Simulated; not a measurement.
Values are calculated unless marked as measured or tabulated.
All-electron atom: Bh5+ in [Rn] 5f14 6d2. Level of theory: Dirac Kohn-Sham, LDA (Slater exchange, Perdew-Wang correlation), spin-unpolarised, spherical densities, point nucleus; open shells fill j = l - 1/2 first (a radial shooting solver on a logarithmic mesh with Libxc functionals).

Radial electron density D(r) = 4 pi r^2 rho(r):

r (bohr),D(r) (e/bohr)
0.001148,66.08
0.001337,76.67
0.001544,87.72
0.001798,100.4
0.002093,113.8
0.002417,127.0
0.002813,140.9
0.003275,154.2
0.003783,165.6
0.004404,175.5
0.005126,182.5
0.00592,185.7
0.006892,185.1
0.008024,180.8
0.009267,174.1
0.01079,165.9
0.01256,159.3
0.0145,157.0
0.01688,160.8
0.01966,171.6
0.0227,186.5
0.02643,202.7
0.03077,213.3
0.03553,213.6
0.04136,203.1
0.04815,187.5
0.05561,177.4
0.06474,180.2
0.07537,196.2
0.08704,212.4
0.1013,214.2
0.118,193.9
0.1362,165.4
0.1586,147.1
0.1846,151.6
0.2132,164.1
0.2482,161.6
0.289,133.3
0.3338,97.23
0.3885,71.26
0.4523,64.26
0.5224,64.94
0.6081,61.34
0.708,51.16
0.8176,39.73
0.9519,29.41
1.108,21.32
1.28,14.99
1.49,9.449
1.734,5.285
2.003,2.688
2.332,1.140
2.715,0.4095
3.135,0.1295
3.65,0.03029
4.249,0.005226
4.907,0.0007006

D(r) has 5 maxima, at r = 0.00626, 0.0331, 0.0951, 0.227, 0.522 bohr, and minima at 0.0144, 0.0583, 0.165, 0.456 bohr, inside which lie 2.19, 10.62, 30.31, 63.69 electrons.

Time and hardware: the run behind this took 0.19 s of wall time on one thread (processor not recorded).
